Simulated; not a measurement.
Initial-state core-level shifts of the dubnium ion Db+ when its valence configuration changes from [Rn] 5f14 6d2 7s2. Method: scalar-relativistic Kohn-Sham, r2SCAN, spin-polarised, spherical densities, finite nucleus; open shells are filled with parallel spins first (spin-orbit coupling, left out, can overturn this in heavy ions); meta-GGA in the generalised Kohn-Sham scheme; Fermi nuclear charge, rms radius 5.96 fm (estimated from 0.836 A^(1/3) + 0.57 fm); computed with a radial shooting solver on a logarithmic mesh with Libxc functionals. Shifts are changes of the shell-averaged eigenvalues in eV (positive: less bound); the change of the density at the nucleus, which sets a Mossbauer isomer shift, is in e/bohr^3, on a base of 2.136e+07.

valence,1s,2s,3s,3p,density at nucleus
5f13 6d3 7s2,-6.859,-7.209,-7.693,-7.696,+439
5f12 6d4 7s2,-13.823,-14.554,-15.572,-15.578,+880
5f14 6d1 7s2 7p1,-3.698,-3.761,-3.737,-3.736,+138
5f13 6d1 7s2 7p2,-14.518,-15.014,-15.441,-15.440,+774
5f13 6d2 7s2 7p1,-10.724,-11.143,-11.603,-11.604,+601
5f13 6d2 7p3,-14.071,-14.450,-14.909,-14.911,-1067
5f14 6d2 7s1.5 7p0.5,-0.946,-0.940,-0.939,-0.939,-330
5f12 6d1 7s2 7p3,-25.673,-26.649,-27.569,-27.567,+1448
5f12 6d2 7p4,-25.377,-26.213,-27.173,-27.174,-652

Time and hardware: 10 timed runs behind this took 0.32 to 0.39 s of wall time each (median 0.37 s), on one thread (processor not recorded).
